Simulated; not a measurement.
Values are calculated unless marked as measured or tabulated.
Task: The dubnium ion Db10+ is in [Hg] 5f14 6p1. Level of theory: non-relativistic Kohn-Sham, PBE, spin-polarised, spherical densities, point nucleus (a radial shooting solver on a logarithmic mesh with Libxc functionals). Open shells are filled with parallel spins first. One electron is removed from 6p, 5f, 5d, 6s in turn, with full relaxation. Which removal costs least, and what does each cost?

Result: 6p 169.98 eV; 5f 189.60 eV; 6s 192.08 eV; 5d 342.36 eV. The 6p electron leaves first.

Time and hardware: 5 timed runs behind this needed 0.33 to 0.36 s of wall time each (median 0.34 s), on one thread (processor not recorded).
